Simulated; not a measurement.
Consider the ligand exchange at the Si–C bond: `CC(C)[SiH3]` + `N[CH2][GeH3]` → `[SiH3]N[CH2][GeH3]` + propane.

Calculated with an electronic-structure code (gas phase, PBE0-D4/def2-TZVP geometries, no zero-point term in ΔE). CBS: MP2 limit from def2 TZ/QZ plus the TZ coupled-cluster correction, frozen cores. DFT in def2-TZVPP. B3LYP here is the variant with VWN-RPA as its local correlation; programs differ in this. HSE06 is defined as in plane-wave codes. For Ge outer-core shells are correlated without core-valence functions, which leaves a few kJ/mol of doubt a bond. Scalar relativity is left out up to krypton. Each species was taken in one conformer, which may not be the lowest.

```
             level  ΔE (kJ/mol)  difference from CCSD(T)/CBS
       LDA (SPW92)        -52.4                          5.2
            PBE-D4        -52.0                          5.6
           BLYP-D4        -59.7                         -2.1
         r2SCAN-D4        -57.8                         -0.2
            B97M-V        -59.4                         -1.8
          B3LYP-D4        -61.6                         -4.0
        r2SCAN0-D4        -58.8                         -1.2
          HSE06-D4        -54.6                          3.0
          BHLYP-D4        -65.2                         -7.6
      CAM-B3LYP-D4        -63.6                         -6.0
           ωB97X-V        -57.6                          0.0
           ωB97M-V        -56.9                          0.7
            B2PLYP        -62.9                         -5.3
          PBE-QIDH        -57.9                         -0.3
               PBE        -53.7                          3.9
            revPBE        -54.5                          3.1
              BLYP        -63.2                         -5.6
            r2SCAN        -58.1                         -0.5
              PBE0        -55.9                          1.7
             B3LYP        -64.2                         -6.6
           r2SCANh        -58.5                         -0.9
           r2SCAN0        -59.2                         -1.6
             HSE06        -55.9                          1.7
             BHLYP        -67.3                         -9.7
         CAM-B3LYP        -64.9                         -7.3
           LC-ωPBE        -57.7                         -0.1
       HF/def2-SVP        -68.8                        -11.2
      MP2/def2-SVP        -58.6                         -1.0
     CCSD/def2-SVP        -58.7                         -1.1
  CCSD(T)/def2-SVP        -57.2                          0.4
     HF/def2-TZVPP        -72.4                        -14.8
    MP2/def2-TZVPP        -58.9                         -1.3
SCS-MP2/def2-TZVPP        -61.7                         -4.1
   CCSD/def2-TZVPP        -59.5                         -1.9
CCSD(T)/def2-TZVPP        -57.4                          0.2
    MP2/def2-QZVPP        -59.3                         -1.7
SCS-MP2/def2-QZVPP        -62.0                         -4.4
      HF/CBS(def2)        -73.3                        -15.7
     MP2/CBS(def2)        -59.1                         -1.5
    CCSD/CBS(def2)        -59.7                         -2.1
       CCSD(T)/CBS        -57.6                            0
```

Largest T1 diagnostic among the species: 0.011.

In def2-TZVPP, CCSD(T) changes the Hartree–Fock value by +15.0 kJ/mol (the triples alone add +2.1 kJ/mol) and MP2 changes it by +13.5 kJ/mol. From BLYP to BHLYP (50 % exact exchange), in def2-TZVPP and without D4, ΔE moves by −4.1 kJ/mol.

CCSD(T)/CBS has its own doubt, a few kJ/mol and more with outer-core shells, so smaller differences from it don't rank the levels.

Wall-clock times of runs on species here (10 to 14 atoms): BLYP-D4/def2-TZVPP single point (4 runs), 1.8 to 2.1 s each; PBE0-D4/def2-TZVPP single point (4 runs), 2.3 to 4.4 s each; r2SCAN0-D4/def2-TZVPP single point (4 runs), 3.7 to 4 s each; wB97X-V/def2-TZVPP single point (4 runs), 6.5 to 11 s each; PBE0-D4/def2-TZVP relaxation (4 runs), 12 to 52 s each; PBE0-D4/def2-TZVP vibrational analysis (4 runs), 1.7 to 2.5 min each. They ran on 2 to 4 threads of various AMD EPYC, Arm Neoverse and Intel Xeon processors (where recorded). Some hosts were shared, and the program was a development build.
